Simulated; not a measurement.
Reactions of C₄H₇F, SMILES `FCC1CC1`.

Computed with an electronic-structure code on PBE0-D4/def2-TZVP structures; ΔE is electronic, products minus reactants. CCSD(T)/CBS adds triple-zeta CCSD(T) − MP2 to the extrapolated MP2 energy (def2 sets, frozen cores). This one scheme is used for every species, atoms too. Double bonds are as drawn, so ΔE can hold a change between cis and trans. No spin–orbit coupling; open shells (•) take unrestricted orbitals. Spin–orbit coupling would lower the free atoms: a little for C, F. One conformer a species, not always the lowest.

| reaction | CCSD(T)/CBS(def2) (kJ/mol) |
| --- | --- |
| `FCC1CC1` → `C/C=C/CF` | -26 |
| `FCC1CC1` + H₂O → `OCC1CC1` + H–F | 3 |
| `FCC1CC1` + `N#C[SiH3]` → `N#C[SiH2]CF` + `C1CC1` | 5 |
| `FCC1CC1` → 4 C• + F• + 7 H• | ? |
| `FCC1CC1` + H₂ → `C1CC1` + `CF` | -36 |
| `FCC1CC1` + `C[SiH2]N` → `N[SiH2]CCF` + `C1CC1` | 16 |
| `FCC1CC1` → `C/C=C(/C)F` | -52 |
| `FCC1CC1` + NH₃ → `NC1CC1` + `CF` | ? |
| `FCC1CC1` → `CC(C)=CF` | -40 |
| `FCC1CC1` → `C=CCCF` | ? |

Q: Fill in the missing values. (Best estimate.)

A: The calculation gave: `FCC1CC1` → 4 C• + F• + 7 H•: +4837.9 kJ/mol; `FCC1CC1` + NH₃ → `NC1CC1` + `CF`: +48.4 kJ/mol; `FCC1CC1` → `C=CCCF`: -22.7 kJ/mol.

Largest T1 diagnostic: 0.013, for `N#C[SiH3]`.

Wall-clock times of runs on species here (2 to 13 atoms): PBE0-D4/def2-TZVP relaxation (17 runs), 0.15 to 34 s each; PBE0-D4/def2-TZVP vibrational analysis (14 runs), 0.15 s to 2.8 min each. They ran on 2 to 4 threads of various AMD EPYC, Arm Neoverse and Intel Xeon processors (where recorded). Some hosts were shared with other jobs. The program was a development build.
